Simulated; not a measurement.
Results at the PBE0-D4/def2-TZVP geometry: zero-point energy (PBE0-D4/def2-TZVP) 157.7 kJ/mol; size of the dipole moment (ωB97M-V/def2-TZVPP) 2.47 D; size of the dipole moment (PBE/def2-TZVPP) 2.28 D.

Each molecule was computed in one conformer, which needn't be the lowest.

Problem. Which molecule gave them?
A. `CBC[SeH]`
B. `O=CCBCl`
C. `BC(=O)CCl`
D. `[SiH3]N[CH2][GeH3]`

Solution. B. The others give `[SiH3]N[CH2][GeH3]`: 242.1, 0.79, 0.75; `CBC[SeH]`: 223.5, 1.18, 1.27; `BC(=O)CCl`: 152.7, 2.66, 2.63.

Wall times of runs on species here: PBE0-D4/def2-TZVP vibrational analysis (4 runs), 2 to 2.4 min each. They ran on 2 to 4 threads of Arm Neoverse V2 (where recorded). Some shared hosts; development build.
